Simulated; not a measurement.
Species: Rn27+. Configuration: [Kr] 4d10 4f13. All-electron calculation, Dirac Kohn-Sham, LDA (Slater exchange, Perdew-Wang correlation), spin-unpolarised, spherical densities, finite nucleus; open shells fill j = l - 1/2 first; Fermi nuclear charge, rms radius 5.6915 fm. Program: a radial shooting solver on a logarithmic mesh with Libxc functionals.

Spin-orbit splittings of the eigenvalues, e(l+1/2) - e(l-1/2), with zeta = 2 splitting/(2l+1) and mean radii in bohr:

shell	occ.	splitting (eV)	zeta (eV)	<r> j=l-1/2	<r> j=l+1/2
2p	6	2750	1833	0.05102	0.06044
3p	6	623.9	415.9	0.1530	0.1701
3d	10	131.1	52.42	0.1471	0.1523
4p	6	162.0	108.0	0.3516	0.3847
4d	10	30.97	12.39	0.3819	0.3917
4f	13	7.938	2.268	0.3794	0.3840

Cost: the run behind this took 0.15 s on one thread (processor not recorded).
